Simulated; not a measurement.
Reactions of H$_{6}$NPSi (`N[SiH2]P`).

Program: an electronic-structure code. Geometries: PBE0-D4/def2-TZVP. ΔE: electronic, gas phase. CCSD(T)/CBS adds triple-zeta CCSD(T) − MP2 to the extrapolated MP2 energy (def2 sets, frozen cores). This one scheme is used for every species, atoms too. Open shells (•) are unrestricted, without spin–orbit coupling. Spin–orbit coupling would lower the free atoms: a little for Si. def2 core potentials past Kr. For I outer-core shells are correlated without core-valence functions, so the limit isn't a true one: a few kJ/mol of doubt a bond, and 10 to 20 or more in all where bonds break to atoms. One conformer a species, not always the lowest.

(1) Order these by ΔE at CCSD(T)/CBS, lowest first. (Best estimate.)
A. `N[SiH2]P` + HCl → `P[SiH2]Cl` + NH₃
B. `N[SiH2]P` + `F[SiH2]SS` → `N[SiH2]S[SiH2]F` + `PS`
C. `N[SiH2]P` → PH₃ + `N[SiH]`
D. `N[SiH2]P` + dimethyl ether → `COC[SiH2]P` + NH₃
E. `N[SiH2]P` + `CCCOC` → `COC[SiH2]P` + `CCN`
F. `N[SiH2]P` + `C[SiH2][AlH][OH]` → `[OH][AlH][SiH2]P` + `C[SiH2]N`
G. `N[SiH2]P` → 6 H• + N• + P• + Si•
H. `N[SiH2]P` + HI → `N[SiH2]I` + PH₃

Largest T1 diagnostic: 0.015, for `N[SiH]`.

Results:

(1) B (-107.8 kJ/mol), H (-83.3 kJ/mol), A (-53.7 kJ/mol), F (-14.1 kJ/mol), D (+55.3 kJ/mol), E (+104.7 kJ/mol), C (+172.2 kJ/mol), G (+2726.0 kJ/mol).

Wall-clock times of runs on species here (2 to 15 atoms): PBE0-D4/def2-TZVP relaxation (18 runs), 0.65 s to 2.6 min each; PBE0-D4/def2-TZVP vibrational analysis (16 runs), 1.5 s to 3.6 min each. They ran on 2 to 4 threads of various AMD EPYC, Arm Neoverse and Intel Xeon processors (where recorded). Some hosts were shared with other jobs. The program was a development build.
